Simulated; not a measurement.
Pu2+, configuration [Rn] 5f6 (the NIST ground configuration). Calculated with a radial shooting solver on a logarithmic mesh with Libxc functionals: scalar-relativistic Kohn-Sham, TASK exchange with Perdew-Wang LDA correlation, spin-polarised, spherical densities, finite nucleus; open shells are filled with parallel spins first (spin-orbit coupling, left out, can overturn this in heavy ions); meta-GGA in the generalised Kohn-Sham scheme; Fermi nuclear charge, rms radius 5.8948 fm.

Radial electron density D(r) = 4 pi r^2 rho(r):

r (bohr)   D(r) (e/bohr)   spin D(r)
0.0005324          10.69  -0.0000321
0.0007158          15.96  -0.0000477
0.0009624          23.51  -0.0000695
0.001284           33.70  -0.0000983
0.001726           47.69   -0.000136
0.00232            65.50   -0.000182
0.003119           86.46   -0.000231
0.004194           108.3   -0.000276
0.005639           126.7   -0.000304
0.007521           136.2   -0.000319
0.01011            133.8   -0.000364
0.01359            123.7   -0.000578
0.01828            120.8    -0.00122
0.02457            140.7    -0.00262
0.03304            174.5    -0.00515
0.04407            184.6    -0.00853
0.05924            158.6    -0.00691
0.07965            150.0      0.0358
0.1071             177.5       0.223
0.144              156.8       0.663
0.1936             111.9        1.17
0.2582             127.4        1.12
0.3471             110.0       0.303
0.4667             55.44       0.101
0.6275             42.13        2.10
0.8436             31.70        4.73
1.125              18.01        5.09
1.513              11.11        3.28
2.034              5.317        1.29
2.734              1.352       0.295
3.676             0.1586      0.0462
4.943           0.009748     0.00562

D(r) has 4 maxima, at r = 0.00821, 0.0410, 0.115, 0.282 bohr, and minima at 0.0167, 0.0724, 0.201 bohr, inside which lie 1.84, 10.80, 30.08 electrons.

Time and hardware: the calculation behind this took 0.42 s of wall time on one thread (processor not recorded).
